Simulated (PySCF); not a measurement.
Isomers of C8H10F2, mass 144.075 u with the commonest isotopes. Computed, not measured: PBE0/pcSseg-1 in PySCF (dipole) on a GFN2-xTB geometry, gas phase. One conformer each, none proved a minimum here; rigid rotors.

Question: Order these by rotational constant B, smallest first.
A. `[CH2:1]=[CH:2][CH2:3][C@@H:4]([F:5])[C:6]1=[CH:7][CH2:8][C@H:9]1[F:10]` with C1–C2–C3–C4 122°, C2–C3–C4–F5 66°, C3–C4–C6–C7 -103°
B. `[CH3:1][C@@:2]1([F:3])[CH:4]=[CH:5][C:6]([CH2:7][F:8])=[CH:9][CH2:10]1` with C5–C6–C7–F8 173°, C1–C2–C4–C5 150°, C4–C5–C6–C7 171°, C6–C9–C10–C2 22°, C1–C2–C10–C9 -158°
C. `[CH2:1]=[CH:2][C@@H:3]1[C@@:4]2([F:5])[CH2:6][CH2:7][C@:8]1([F:9])[CH2:10]2` with C1–C2–C3–C4 -145°
D. `[F:1][C@@H:2]1[CH2:3][CH:4]=[C:5]1[C@H:6]([F:7])[CH:8]1[CH2:9][CH2:10]1` with C4–C5–C6–F7 39°, C5–C6–C8–C9 -76°

Answer: B (748.0 MHz), A (801.9 MHz), D (1001 MHz), C (1411 MHz).

Question: Order these by radius of gyration √(Σ m r²/M), smallest first.
A. `[CH2:1]=[CH:2][CH2:3][C@@H:4]([F:5])[C:6]1=[CH:7][CH2:8][C@H:9]1[F:10]` with C1–C2–C3–C4 122°, C2–C3–C4–F5 66°, C3–C4–C6–C7 -103°
B. `[CH2:1]=[CH:2][C@@H:3]1[C@@:4]2([F:5])[CH2:6][CH2:7][C@:8]1([F:9])[CH2:10]2` with C1–C2–C3–C4 -145°
C. `[CH3:1][C@@:2]1([F:3])[CH:4]=[CH:5][C:6]([CH2:7][F:8])=[CH:9][CH2:10]1` with C5–C6–C7–F8 173°, C1–C2–C4–C5 150°, C4–C5–C6–C7 171°, C6–C9–C10–C2 22°, C1–C2–C10–C9 -158°
D. `[F:1][C@@H:2]1[CH2:3][CH:4]=[C:5]1[C@H:6]([F:7])[CH:8]1[CH2:9][CH2:10]1` with C4–C5–C6–F7 39°, C5–C6–C8–C9 -76°

Answer: B (2.039 Å), D (2.230 Å), C (2.334 Å), A (2.410 Å).

Question: Order these by dipole moment, smallest first.
A. `[CH3:1][C@@:2]1([F:3])[CH:4]=[CH:5][C:6]([CH2:7][F:8])=[CH:9][CH2:10]1` with C5–C6–C7–F8 173°, C1–C2–C4–C5 150°, C4–C5–C6–C7 171°, C6–C9–C10–C2 22°, C1–C2–C10–C9 -158°
B. `[F:1][C@@H:2]1[CH2:3][CH:4]=[C:5]1[C@H:6]([F:7])[CH:8]1[CH2:9][CH2:10]1` with C4–C5–C6–F7 39°, C5–C6–C8–C9 -76°
C. `[CH2:1]=[CH:2][CH2:3][C@@H:4]([F:5])[C:6]1=[CH:7][CH2:8][C@H:9]1[F:10]` with C1–C2–C3–C4 122°, C2–C3–C4–F5 66°, C3–C4–C6–C7 -103°

Answer: B (0.73 D), C (1.10 D), A (2.24 D).

```json
{"SMILES": "C=CC[C@@H](F)C1=CC[C@H]1F", "point group": "C1", "Ia (u·Å²)": "229.98", "Ib (u·Å²)": "630.23", "Ic (u·Å²)": "812.77", "κ": "-0.77", "μa (D)": "1.00", "μb (D)": "0.05", "μc (D)": "0.44"}
{"SMILES": "C[C@@]1(F)C=CC(CF)=CC1", "point group": "C1", "Ia (u·Å²)": "162.35", "Ib (u·Å²)": "675.63", "Ic (u·Å²)": "732.15", "κ": "-0.95", "μa (D)": "0.65", "μb (D)": "1.18", "μc (D)": "1.79"}
{"SMILES": "F[C@@H]1CC=C1[C@H](F)C1CC1", "point group": "C1", "Ia (u·Å²)": "256.04", "Ib (u·Å²)": "505.09", "Ic (u·Å²)": "672.41", "κ": "-0.59", "μa (D)": "0.64", "μb (D)": "0.14", "μc (D)": "0.33"}
{"SMILES": "C=C[C@@H]1[C@@]2(F)CC[C@]1(F)C2", "point group": "C1", "Ia (u·Å²)": "307.50", "Ib (u·Å²)": "358.24", "Ic (u·Å²)": "531.66", "κ": "0.33", "μa (D)": "0.98", "μb (D)": "0.24", "μc (D)": "0.64"}
```

Cost: 4 timed runs behind this (PBE0/pcSseg-1 NMR shielding; inputs of 20 atoms) needed 38 to 83 s of wall time each, on one thread of various Arm Neoverse processors. The hosts were shared with other jobs.
